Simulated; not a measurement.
C$_{2}$H$_{8}$AlO, charge +1, triplet, at a GFN2-xTB geometry of the parent state (such geometries of metal compounds can be far from the true shape) (a state made from the parent by changing its charge; the spin is typed, not shown lowest); MP2/STO-3G run with an electronic-structure code.

The program was given this input:
Input:
```yaml
crystal:
  periodic: [false, false, false]
  atoms:
    - {symbol: Al, position_ang: [0.37326732, 0.42820568, 0.46342163]}
    - {symbol: C, position_ang: [1.62897759, -0.32086669, -0.96640313]}
    - {symbol: H, position_ang: [1.24290356, -1.17798588, -1.53330891]}
    - {symbol: H, position_ang: [2.56654790, -0.65962011, -0.51613904]}
    - {symbol: H, position_ang: [1.91250369, 0.43658968, -1.70770717]}
    - {symbol: C, position_ang: [-0.81872061, -0.93889728, 1.41405014]}
    - {symbol: H, position_ang: [-1.12044398, -1.81510326, 0.82339807]}
    - {symbol: H, position_ang: [-1.74299126, -0.49057864, 1.79983111]}
    - {symbol: H, position_ang: [-0.30011771, -1.34194572, 2.28964993]}
    - {symbol: O, position_ang: [-1.17497082, 0.74401284, -0.89845558]}
    - {symbol: H, position_ang: [-1.18642249, 1.16300405, -1.76518906]}
    - {symbol: H, position_ang: [-1.68623006, -0.07455286, -0.91325369]}
basis:
  gaussian:
    orbitals: STO-3G
total_charge: 1
magnetization: {spin_polarized: true, initial_magnetization: 2}
correlation: {method: mp2}
```

It wrote (shortened):

```
Functional definition: HF
412 factors; integrals over basis functions are off by at most 5.5e-5 eV
mean field evaluation 1: about -10666.4148 eV, gradient 1.6e1 eV
mean field evaluation 2: about -10666.5283 eV, gradient 1.6e1 eV
mean field evaluation 4: about -10668.7693 eV, gradient 1.8e0 eV
mean field evaluation 8: about -10668.8312 eV, gradient 1.4e-2 eV
mean field evaluation 16: about -10668.8269 eV, gradient 2.5e-1 eV
mean field -10668.83116526 eV, -392.0723137299 hartree, gradient 1.5e-6 eV, S^2 2.059633; 2 other end points of the search recorded, 0 dependent functions left out
8 core orbitals not correlated
reference -10668.83116526 eV, -392.0723137299 hartree; 13, 11 occupied and 11, 13 virtual orbitals, 412 factors
second order -4.38152555 eV of doubles, -0.00000000 eV of singles
Total energy: -10673.21269081 eV, -392.2333318239 hartree
```
